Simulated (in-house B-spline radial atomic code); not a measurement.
Configurations of Hs IX (Hs8+), with energies counted from [Rn] 5f14. All numbers are computed (Dirac-Hartree-Fock, average of configuration; Fermi nucleus of rms radius 5.96664 fm) with an all-electron radial atomic-structure program (B-spline basis), not measured. Energies include first-order Breit, QED and recoil terms.

Occupations are held fixed; configurations that lie above the ionisation limit could autoionise.

| configuration | E - E(ref) (eV) | highest orbital | its <r> (bohr) |
| --- | --- | --- | --- |
| [Rn] 5f13 6d1 | 51.373 | 6d5/2 | 1.563 |
| [Rn] 5f13 8s1 | 101.97 | 8s1/2 | 3.382 |
| [Xe] 4f14 5d10 5f14 6s2 6p5 7d1 | 102.37 | 7d5/2 | 3 |
| [Xe] 4f14 5d10 5f14 6s2 6p5 8s1 | 104.81 | 8s1/2 | 3.396 |
| [Rn] 5f13 9p1 | 125.07 | 9p3/2 | 5.79 |
| [Rn] 5f13 10d1 | 137.34 | 10d5/2 | 8.979 |
| [Rn] 5f13 9g1 | 142.68 | 9g7/2 | 11.24 |
| [Xe] 4f14 5d9 5f14 6s2 6p6 8s1 | 292.08 | 8s1/2 | 3.379 |
| [Xe] 4f14 5d9 5f14 6s2 6p6 9s1 | 310.76 | 9s1/2 | 5.053 |
| [Xe] 4f13 5d10 5f14 6s2 6p6 7d1 | 906.92 | 7d5/2 | 2.972 |

(1) Order these further configurations by energy, lowest first.
A. [Xe] 4f14 5d10 5f14 6s2 6p5 9s1
B. [Rn] 5f13 5g1
C. [Xe] 4f14 5d9 5f14 6s2 6p6 8p1
D. [Rn] 5f13 10p1
E. [Xe] 4f13 5d10 5f14 6s2 6p6 9g1

(2) How far above the reference does [Xe] 4f13 5d10 5f14 6s2 6p6 10g1 lie?

(3) How far above the reference does [Xe] 4f14 5d10 5f14 6s2 6p5 9d1 lie?

(4) How far above the reference does [Xe] 4f14 5d10 5f14 6s2 6p5 10g1 lie?

(5) One of these lies 927.1 eV from the reference. Which?
A. [Xe] 4f13 5d10 5f14 6s2 6p6 8d1
B. [Xe] 4f14 5d10 5f14 6s2 6p5 6g1
C. [Rn] 5f13 10g1

Results:

(1) B (111.07 eV), A (123.33 eV), D (133.87 eV), C (300.12 eV), E (950.35 eV).

(2) 953.18 eV; its least bound orbital is 10g7/2 with <r> = 14.23 bohr.

(3) 133.23 eV; its least bound orbital is 9d5/2 with <r> = 6.675 bohr.

(4) 148.14 eV; its least bound orbital is 10g7/2 with <r> = 14.36 bohr.

(5) A.

Run times: 22 timed runs behind this took 1.7 to 2.3 s of wall time each (median 1.9 s), on one thread (processor not recorded).
